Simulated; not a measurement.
The numbers below are computed, except where a source is named.
Correlation energies from several functionals, in hartree. Species: Mn [Ar] 3d5 4s2; Li2+ 1s1; Bh [Rn] 5f14 6d5 7s2. Level of theory: non-relativistic Kohn-Sham, PBE, spin-polarised, spherical densities, point nucleus (a radial shooting solver on a logarithmic mesh with Libxc functionals). Every spin shell is full or empty, so the densities are truly spherical. Functionals are evaluated on that one density, not self-consistently.

PW92: Mn -2.0527; Li2+ -0.034134; Bh -11.543
VWN5: Mn -2.0627; Li2+ -0.034070; Bh -11.588
Chachiyo: Mn -2.0124; Li2+ -0.033793; Bh -11.424
LYP: Mn -1.0853; Li2+ 0; Bh -5.9078
P86: Mn -1.1917; Li2+ 0.0044700; Bh -7.8097
PW91: Mn -1.1376; Li2+ -0.0076883; Bh -7.4601
AM05: Mn -1.8799; Li2+ -0.029805; Bh -10.947
TPSS: Mn -1.0469; Li2+ 0; Bh -6.9725
revTPSS: Mn -1.0688; Li2+ 0; Bh -7.0227
SCAN: Mn -1.0584; Li2+ 0; Bh -7.0509
B95: Mn -1.2340; Li2+ 0; Bh -8.7275
Tao-Mo: Mn -0.98264; Li2+ 0; Bh -6.8544

Cost: 3 timed runs behind this took 0.05 to 0.33 s of wall time each, on one thread of Arm Neoverse V2. The hosts were shared with other jobs, which can slow a run.
